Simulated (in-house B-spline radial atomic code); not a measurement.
Inner levels of actinium as electrons are removed. A shift is the extra binding of the orbital against the neutral atom ([Rn] 6d1 7s2). Computed with an all-electron radial atomic-structure program (B-spline basis): non-relativistic Hartree-Fock, average of the configuration, point nuclei.

This level leaves out relativity, spin-orbit splitting included, which matters for heavy ions.

```tsv
ion	configuration	shift of 4s (eV)	shift of 4f (eV)	shift of 1s (eV)	radius of 4s (bohr)	radius of 4f (bohr)	radius of 1s (bohr)	Σ<r²> (bohr²)	change of density at nucleus (bohr⁻³)
Ac	[Rn] 6d1 7s2	0	0	0	0.38039	0.37127	0.016994	130.38	-
Ac+	[Rn] 7s2	7.5796	7.5586	7.555	0.38038	0.37126	0.016994	102.08	8.814
Ac2+	[Rn] 7s1	13.823	13.813	13.827	0.38039	0.37125	0.016994	76.088	2.113
Ac3+	[Xe] 4f14 5d10 6s2 6p6	20.855	20.862	20.905	0.38039	0.37124	0.016994	55.945	-8.039
Ac4+	[Xe] 4f14 5d10 6s2 6p5	33.819	33.834	34.092	0.38037	0.3712	0.016994	50.05	-0.269
Ac5+	[Xe] 4f14 5d10 6s2 6p4	47.479	47.504	48.033	0.38036	0.37115	0.016994	44.746	8.05
Ac6+	[Xe] 4f14 5d10 6s2 6p3	61.793	61.833	62.69	0.38034	0.37109	0.016994	39.924	16.919
Ac7+	[Xe] 4f14 5d10 6s2 6p2	76.728	76.786	78.031	0.38031	0.37101	0.016994	35.501	26.322
Ac8+	[Xe] 4f14 5d10 6s2 6p1	92.255	92.335	94.032	0.38028	0.37092	0.016994	31.418	36.249
Ac9+	[Xe] 4f14 5d10 6s2	108.35	108.46	110.67	0.38025	0.37082	0.016994	27.628	46.674
Ac10+	[Xe] 4f14 5d10 6s1	125.69	125.96	128.66	0.38027	0.3707	0.016994	24.458	-35.095
Ac11+	[Xe] 4f14 5d10	143.54	143.98	147.23	0.38029	0.37057	0.016994	21.478	-124.94
Ac12+	[Xe] 4f14 5d9	170.94	171.38	175.99	0.38016	0.3701	0.016994	20.179	-109.24
Ac13+	[Xe] 4f14 5d8	199.05	199.48	205.62	0.38003	0.36959	0.016994	18.948	-92.644
Ac14+	[Xe] 4f14 5d7	227.83	228.26	236.1	0.37987	0.36905	0.016994	17.776	-75.149
Ac15+	[Xe] 4f14 5d6	257.27	257.7	267.42	0.37971	0.36847	0.016994	16.66	-56.779
Ac16+	[Xe] 4f14 5d5	287.35	287.8	299.57	0.37953	0.36785	0.016994	15.594	-37.567
Ac17+	[Xe] 4f14 5d4	318.07	318.53	332.54	0.37934	0.36719	0.016994	14.574	-17.48
Ac18+	[Xe] 4f14 5d3	349.4	349.89	366.31	0.37913	0.36651	0.016994	13.597	3.475
Ac19+	[Xe] 4f14 5d2	381.33	381.86	400.89	0.37891	0.36579	0.016995	12.66	25.255
Ac20+	[Xe] 4f14 5d1	413.86	414.43	436.26	0.37867	0.36503	0.016995	11.76	47.891
```

Cost: 21 timed runs behind this needed 0.07 to 0.22 s of wall time each (median 0.12 s), on one thread (processor not recorded).
